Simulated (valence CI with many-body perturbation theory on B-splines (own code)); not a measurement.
**Ac VIII: electric-dipole lines**

Computed by valence CI with perturbative core correlation (CI+MBPT): four valence electrons over a frozen Dirac-Fock core [Xe] 4f14 5d10, radial functions for each j: 11 s, 11 p, 10 d, 8 f, 5 g, 2 h, with the one-electron correlation potential Σ1 (screened to all orders), the two-electron term Σ2, the three-electron term Σ3, Breit, model QED; selected single and double excitations, second order for the rest, scaled by the run's own slope (own B-spline code, finite nucleus).

No measured levels were compared; by estimate levels hold to about 250 cm⁻¹ or 0.2 % of their energy and the worst to 1 %, as in measured heavy ions of charge 2 to 7; those with d or f electrons hold less well. Among the levels kept, up to 270 cm⁻¹ of a level comes from second order outside the variational space, and about a tenth of that is noise between levels of different J, which matters for small intervals. The list stops below the first excitations out of the core.

Lines 101 to 150 of 538 in falling wavelength, among levels below 416830 cm⁻¹, chosen from the strongest by gf and those to the six lowest levels. Wavelengths and rates use the calculated energies, so an error of 500 cm⁻¹ moves a line at 1303 Å by 0.65 % and its rate by three times that or more. Electric multipoles are in the length gauge, E1 and E2 with the static RPA response of the core. Weak lines are less certain than strong ones. Lines between different terms over intervals too small for the method are left out, as are lines whose strength nearly cancels. Where a level lies close to another of its J and parity, the split of strength between their lines is uncertain. The highest levels of a list are the least certain.

Levels are named by their leading jj configuration (3d3/2^4 stands for four electrons in 3d with j = 3/2), which in mixed levels can hold well under half, so a name can repeat and another be missing. Letters in brackets count levels of one name in rising energy.

```csv
λ vac (Å),Upper,Lower,A (s⁻¹),log gf,Branch %
1303,(6s 6p1/2 6p3/2^2) J=3,(5f5/2 6s^2 6p1/2) J=3,8.48e+06,-1.82,1.1
1300,(6s^2 6p3/2 6d3/2) J=3,(5f5/2 6s^2 6p3/2) J=2,4.90e+06,-2.06,0.0
1297,(6s^2 6p1/2 6d3/2) J=1,(5f5/2 6s^2 6p1/2) J=2,3.38e+08,-0.59,0.7
1291,(6s^2 6p3/2 6d5/2) J=2,(5f5/2 6s^2 6p3/2) J=3,4.69e+07,-1.23,4.7
1289,(6s^2 6p3/2 6d5/2) J=4,(5f7/2 6s^2 6p3/2) J=4,5.26e+07,-0.93,11.9
1272,(5f7/2^2 6s^2) J=2,(6s^2 6p1/2 7s) J=1,2.21e+07,-1.57,13.6
1268,(5f7/2 6s 6p1/2^2) J=3,(5f7/2 6s^2 6p3/2) J=4,9.12e+07,-0.81,0.8
1245,(6s^2 6p3/2 6d3/2) J=3,(5f7/2 6s^2 6p3/2) J=4,1.57e+08,-0.59,0.6
1243,(6s^2 6p1/2 7p3/2) J=1,(6s^2 6p1/2 7s) J=1,5.03e+08,-0.46,6.9
1239,(6s 6p1/2^2 6p3/2) J=1,(6s^2 6p3/2^2) J=2,4.86e+06,-2.47,0.1
1235,(6s^2 6p1/2 7p3/2) J=2,(6s^2 6p1/2 7s) J=1,1.38e+09,0.20,22.0
1227,(6s^2 6p3/2 6d5/2) J=1,(5f7/2 6s^2 6p3/2) J=2,3.23e+08,-0.66,2.3
1226,(6s^2 6p1/2 7p3/2) J=1,(6s^2 6p1/2 7s) J=0,1.18e+09,-0.10,16.3
1225,(6s^2 6p3/2 6d5/2) J=3,(5f7/2 6s^2 6p3/2) J=2,1.53e+07,-1.62,0.0
1224,(6s^2 6p3/2 6d3/2) J=2,(5f5/2 6s^2 6p3/2) J=3,2.17e+08,-0.61,0.5
1217,(6s 6p1/2^2 6d5/2) J=3,(5f7/2 6s 6p1/2^2) J=4,5.90e+08,-0.04,5.0
1208,(5f7/2 6s 6p1/2^2) J=3,(5f5/2 6s^2 6p3/2) J=3,5.53e+06,-2.07,0.0
1206,(6s^2 6p1/2 6d5/2) J=3,(5f7/2 6s^2 6p1/2) J=4,2.99e+08,-0.34,2.1
1205,(6s^2 6p1/2 7p1/2) J=1,(6s 6p1/2 6p3/2^2) J=1 [b],6.90e+07,-1.35,1.3
1193,(6s^2 6p1/2 6d5/2) J=2,(5f5/2 6s^2 6p1/2) J=2,5.32e+06,-2.25,0.0
1189,(6s^2 6p1/2 6d5/2) J=3,(5f5/2 6s^2 6p1/2) J=2,1.02e+07,-1.82,0.1
1187,(6s^2 6p3/2 6d3/2) J=3,(5f5/2 6s^2 6p3/2) J=3,4.02e+07,-1.23,0.2
1183,(6s 6p1/2^2 6d5/2) J=2,(6s^2 6p1/2 7s) J=1,4.95e+08,-0.28,5.8
1179,(6s 6p3/2^3) J=2,(5f7/2 6s^2 6p3/2) J=2,1.59e+07,-1.78,0.1
1176,(6s^2 6p1/2 6d5/2) J=2,(5f7/2 6s^2 6p1/2) J=3,3.57e+08,-0.43,1.7
1172,(6s^2 6p1/2 6d5/2) J=3,(5f7/2 6s^2 6p1/2) J=3,1.60e+07,-1.64,0.1
1151,(6s^2 6p1/2 7p1/2) J=1,(6s 6p1/2 6p3/2^2) J=2 [b],4.90e+07,-1.53,0.9
1149,(6s 6p1/2^2 6d5/2) J=3,(5f5/2 6s 6p1/2^2) J=3,5.95e+07,-1.08,0.5
1144,(6s^2 6p3/2 6d5/2) J=3,(5f5/2 6s^2 6p3/2) J=4,3.55e+08,-0.31,0.9
1119,(6s 6p1/2^2 6d5/2) J=3,(5f5/2 6s 6p1/2^2) J=2,2.27e+06,-2.53,0.0
1107,(6s 6p1/2^2 6d5/2) J=2,(5f5/2 6s 6p1/2^2) J=3,8.71e+07,-1.10,1.0
1094,(6s^2 6p1/2 7p1/2) J=1,(6s 6p1/2 6p3/2^2) J=1 [a],9.01e+06,-2.31,0.2
1079,(6s^2 6p3/2 6d5/2) J=1,(5f5/2 6s^2 6p3/2) J=1,1.59e+07,-2.08,0.1
1079,(6s 6p1/2^2 6d5/2) J=2,(5f5/2 6s 6p1/2^2) J=2,2.08e+07,-1.74,0.2
1079,(6s 6p1/2 6p3/2^2) J=1 [a],(5f5/2 6s^2 6p1/2) J=2,3.66e+07,-1.72,0.2
1070,(6s^2 6p1/2 6d5/2) J=2,(5f5/2 6s^2 6p1/2) J=3,2.31e+06,-2.70,0.0
1067,(6s^2 6p1/2 6d5/2) J=3,(5f5/2 6s^2 6p1/2) J=3,9.04e+06,-1.97,0.1
1050,(6s^2 6p3/2 6d5/2) J=3,(5f7/2 6s^2 6p3/2) J=3,3.80e+07,-1.36,0.1
1029,(6s 6p1/2 6p3/2^2) J=2 [b],(5f5/2 6s^2 6p1/2) J=2,1.38e+07,-1.96,0.1
1025,(5f5/2 6s 6p1/2 6p3/2) J=1 [a],(5f7/2 6s^2 6p3/2) J=2,8.50e+06,-2.40,0.4
1016,(6s 6p1/2 6p3/2^2) J=2 [b],(5f7/2 6s^2 6p1/2) J=3,7.70e+07,-1.22,0.3
1016,(6s 6p3/2^3) J=2,(5f7/2 6s^2 6p3/2) J=3,1.44e+08,-0.95,0.5
1014,(6s^2 6p1/2 7p1/2) J=0,(6s 6p1/2 6p3/2^2) J=1 [a],3.77e+08,-1.24,7.7
1008,(5f5/2 6s 6p1/2 6p3/2) J=3 [a],(5f5/2 6s^2 6p3/2) J=4,3.10e+06,-2.48,0.2
1004,(6s^2 6p1/2 7p1/2) J=1,(6s 6p1/2 6p3/2^2) J=0,1.05e+07,-2.32,0.2
1003,(6s 6p3/2^3) J=2,(5f5/2 6s^2 6p3/2) J=2,6.09e+06,-2.34,0.0
1001,(6s^2 6p3/2 6d5/2) J=3,(5f7/2 6s^2 6p3/2) J=4,5.46e+07,-1.24,0.1
997.8,(6s^2 6p1/2 7p1/2) J=1,(6s^2 6p1/2 6d5/2) J=2,2.15e+07,-2.02,0.4
991.3,(6s 6p3/2^3) J=1,(5f7/2 6s^2 6p3/2) J=2,6.80e+07,-1.52,0.2
989.0,(6s 6p1/2 6p3/2^2) J=1 [b],(5f5/2 6s^2 6p1/2) J=2,1.14e+07,-2.30,0.0
```

Cost: the calculation behind this needed 5.6 min of wall time on one thread of Intel Xeon at 2.3 GHz. The host was shared with other jobs, which can slow a run.
